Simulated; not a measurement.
C3H6Si, SMILES `CC#C[SiH3]`. The species carries charge 0 and has multiplicity 1. The structure was optimised at the PBE0-D4/def2-TZVP level.

```xyz
10

C    -1.249   -0.763   -1.688
C    -0.441   -0.269   -0.593
C     0.234    0.145    0.321
Si    1.250    0.764    1.690
H    -0.767   -0.561   -2.648
H    -2.231   -0.285   -1.693
H    -1.397   -1.843   -1.604
H     0.945    0.007    2.930
H     0.967    2.204    1.920
H     2.690    0.601    1.364
```

**Question.** What is the dipole moment at r2SCAN/def2-TZVPP? (An estimate is asked.)

**Answer.** Computed: 1.76 D, with components (-0.98, -0.60, -1.33) D in this frame, pointing from negative to positive charge.

**Question.** And with PBE, B3LYP, ωB97M-V? (Estimate.)

**Answer.** The program gave: PBE 1.68 D, B3LYP 1.63 D, ωB97M-V 1.64 D.

**Question.** Give the Mulliken charges with r2SCAN, ωB97M-V, B3LYP in def2-TZVPP. (Estimate.)

**Answer.** Computed: 
| atom | r2SCAN | ωB97M-V | B3LYP |
| --- | --- | --- | --- |
| C1 | -0.24 | -0.33 | -0.29 |
| C2 | -0.27 | -0.15 | -0.14 |
| C3 | 0.07 | -0.08 | -0.06 |
| Si4 | 0.40 | 0.25 | 0.33 |
| H5 | 0.08 | 0.13 | 0.12 |
| H6 | 0.08 | 0.13 | 0.12 |
| H7 | 0.08 | 0.13 | 0.12 |
| H8 | -0.07 | -0.03 | -0.06 |
| H9 | -0.07 | -0.03 | -0.06 |
| H10 | -0.07 | -0.03 | -0.06 |

B3LYP here is the variant with VWN-RPA as its local correlation; programs differ in this.

Wall-clock times of runs on this molecule (10 atoms): PBE0-D4/def2-TZVPP single point, 3.3 s; B97M-V/def2-TZVPP single point, 12 s; wB97M-V/def2-TZVPP single point, 14 s; PBE0-D4/def2-TZVP relaxation, 24 s; PBE0-D4/def2-TZVP vibrational analysis, 2.7 min. They ran on 2 threads of Arm Neoverse V1. The hosts were shared, so the times are rough. The program was a development build.
